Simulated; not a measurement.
Reactions of CdFH₃OSi, SMILES `[F][Cd][O][SiH3]`.

Computed with an electronic-structure code on PBE0-D4/def2-TZVP structures; ΔE is electronic, products minus reactants. CCSD(T)/CBS adds triple-zeta CCSD(T) − MP2 to the extrapolated MP2 energy (def2 sets, frozen cores). This one scheme is used for every species. DFT in def2-TZVPP. def2 core potentials past Kr. For Br, Cd, Ga, Ge, In, Mg outer-core shells are correlated without core-valence functions, which leaves a few kJ/mol of doubt a bond. Scalar relativity is left out up to krypton. Each species was taken in one conformer, which may not be the lowest.

```csv
reaction,r2SCAN-D4 (kJ/mol),CCSD/CBS(def2) (kJ/mol),PBE0-D4 (kJ/mol)
`[F][Cd][O][SiH3]` + `C[Si](C)(F)F` → `C[Si](F)(F)[SiH3]` + `C[O][Cd][F]`,227,242,217
`[F][Cd][O][SiH3]` + `C=C(F)S` → `[F][Cd][SH]` + `C=C(F)O[SiH3]`,-82,-79,-88
`[F][Cd][O][SiH3]` + `O=C[SiH2]F` → `[F][Cd][F]` + `O=C[SiH2]O[SiH3]`,6,8,6
`[F][Cd][O][SiH3]` + `[OH][MgH]` → `[OH][Cd][F]` + `[MgH][O][SiH3]`,-19,-18,-18
`[F][Cd][O][SiH3]` + `[NH2][GaH][Br]` → `[F][Cd][Br]` + `[NH2][GaH][O][SiH3]`,-59,-68,-61
`[F][Cd][O][SiH3]` + H–F → `[F][Cd][F]` + silanol,-11,-5,-7
`[F][Cd][O][SiH3]` + `C=N[SiH2]N` → `[NH2][Cd][O][SiH3]` + `C=N[SiH2]F`,-52,-51,-49
`[F][Cd][O][SiH3]` + `[OH][Ge][F]` → `[F][Ge][O][SiH3]` + `[OH][Cd][F]`,8,8,9
`[F][Cd][O][SiH3]` + `[SiH3]CS` → `[SiH3]C([SiH3])S` + `[OH][Cd][F]`,99,104,92
`[F][Cd][O][SiH3]` + `C[CH2][In]([OH])[Cl]` → `C[CH2][Cd][F]` + `[OH][In]([Cl])[O][SiH3]`,-18,-15,-16
```

(1) Give the CCSD(T)/CBS values in the same order. (Best estimate.)

Largest T1 diagnostic: 0.018, for `[F][Cd][F]`.

Results:

(1) Computed: 239, -77, 9, -19, -65, -2, -53, 7, 99, -17 kJ/mol.

Wall-clock times of runs on species here (2 to 12 atoms): PBE0-D4/def2-TZVPP single point (28 runs), 0.15 to 7 s each; r2SCAN-D4/def2-TZVPP single point (28 runs), 0.5 to 11 s each; CCSD(T)/def2-TZVPP single point (28 runs), 0.25 s to 7.1 min each; PBE0-D4/def2-TZVP vibrational analysis (25 runs), 1.2 s to 4.5 min each. They ran on 2 to 4 threads of various AMD EPYC, Arm Neoverse and Intel Xeon processors (where recorded). Some hosts were shared with other jobs. The program was a development build.
